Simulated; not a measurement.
One change: `B[SiH2]CCl` becomes `ClC[SiH2][SnH3]`.

PBE0-D4/def2-TZVP geometries, multiplicity 1. Each molecule was computed in one conformer, which needn't be the lowest.

Elements past krypton have def2 core potentials.

| property | `B[SiH2]CCl` |
| --- | --- |
| LUMO energy (PBE0/def2-TZVPP) / eV | -0.97 |
| LUMO energy (ωB97M-V/def2-TZVPP) / eV | 0.90 |
| LUMO energy (PBE/def2-TZVPP) / eV | -1.95 |
| size of the dipole moment (ωB97M-V/def2-TZVPP) / D | 2.18 |
| HOMO–LUMO gap (PBE/def2-TZVPP) / eV | 4.60 |
| size of the dipole moment (B3LYP/def2-TZVPP) / D | 2.19 |

Give the same properties after the change, and the shifts. (Best estimate.)

Computed: 
```
                                          property  `ClC[SiH2][SnH3]`  shift
                LUMO energy (PBE0/def2-TZVPP) / eV              -0.35   0.62
             LUMO energy (ωB97M-V/def2-TZVPP) / eV               1.26   0.36
                 LUMO energy (PBE/def2-TZVPP) / eV              -1.20   0.75
size of the dipole moment (ωB97M-V/def2-TZVPP) / D               1.64  -0.54
               HOMO–LUMO gap (PBE/def2-TZVPP) / eV               5.66   1.06
  size of the dipole moment (B3LYP/def2-TZVPP) / D               1.65  -0.54
```

With PBE0 the HOMO falls by 0.21 eV and the LUMO rises by 0.62 eV, so the gap widens by about 0.83 eV. PBE moves the HOMO by -0.31 eV and ωB97M-V by -0.05 eV. The zero-point energy changes by -1.7 kJ/mol with +3 modes. Dipoles are sizes alone; their direction can turn.

B3LYP here is the variant with VWN-RPA as its local correlation; programs differ in this.

Positive LUMOs are unbound, so they and the gaps depend on the basis.

Wall times of runs on species here (10 to 11 atoms): PBE0-D4/def2-TZVPP single point (2 runs), 3.2 to 4.1 s each; wB97M-V/def2-TZVPP single point (2 runs), 12 to 17 s each; B97M-V/def2-TZVPP single point (2 runs), 15 to 16 s each; PBE0-D4/def2-TZVP relaxation (2 runs), 21 to 49 s each; PBE0-D4/def2-TZVP vibrational analysis (2 runs), 2.9 to 4.1 min each. They ran on 2 to 4 threads of Arm Neoverse V2 (where recorded). Some hosts were shared, and the program was a development build.
